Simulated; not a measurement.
Th10+, configuration [Hg] (the NIST ground configuration).

Calculated with a radial shooting solver on a logarithmic mesh with Libxc functionals: scalar-relativistic Kohn-Sham, LDA (Slater exchange, Perdew-Wang correlation), spin-polarised, spherical densities, finite nucleus; Fermi nuclear charge, rms radius 5.7848 fm.

Energy parts (hartree):
part                       energy
total                 -26397.1789
kinetic                30728.7305
electron-nucleus      -66164.3740
Hartree                 9474.0798
exchange-correlation    -435.6151

Orbitals (lengths in bohr, moments of r in powers of bohr; r(max) is where P^2 peaks; r(90%) holds 90 % of the orbital's charge):
orbital  occ.  eigenvalue (hartree)    r(max)  r(90%)      <r^2>   <1/r>
1s          2             -4041.002  0.008461  0.0261  0.0002789   117.8
2s          2             -753.4312   0.05000  0.0925   0.004178   27.76
2p          6             -632.0466   0.04244  0.0897   0.003691   23.48
3s          2             -192.4357    0.1413   0.224    0.02676   10.25
3p          6             -158.5243    0.1435   0.234    0.02845   9.041
3d         10             -127.9406    0.1171   0.220    0.02364   8.412
4s          2             -51.91973    0.3151   0.475     0.1243   4.469
4p          6             -40.81851    0.3356   0.515     0.1443   3.954
4d         10             -29.26620    0.3390   0.549     0.1581   3.572
4f         14             -16.89084    0.2957   0.575     0.1604   3.225
5s          2             -15.09185    0.6583   0.980     0.5389   2.006
5p          6             -11.66828    0.7301    1.11     0.6801   1.740
5d         10              -7.95161    0.8281    1.31     0.9321   1.452
6s          2              -5.94934     1.349    1.95      2.180  0.9480

The highest occupied level is 6s at -161.89 eV. The density falls to 0.001 e/bohr^3 at r = 2.56 bohr. For comparison, the ionisation energy in NIST's Atomic Spectra Database is 165 eV (theoretical). In exact Kohn-Sham theory the highest level is minus the ionisation energy, but local and semilocal functionals leave it too shallow, through self-interaction and a potential that decays too fast; potentials with the right tail come closer. The electron density at the nucleus is 5.703e+06 e/bohr^3 (large components only). Summed over all electrons, <r^2> = 24.27 bohr^2, which gives a Langevin (diamagnetic) susceptibility term of -19.2 x 10^-6 cm^3/mol.

Beside tabulated values, note that scalar-relativistic runs lack spin-orbit coupling.

Time and hardware: the calculation behind this took 0.35 s of wall time on one thread (processor not recorded).
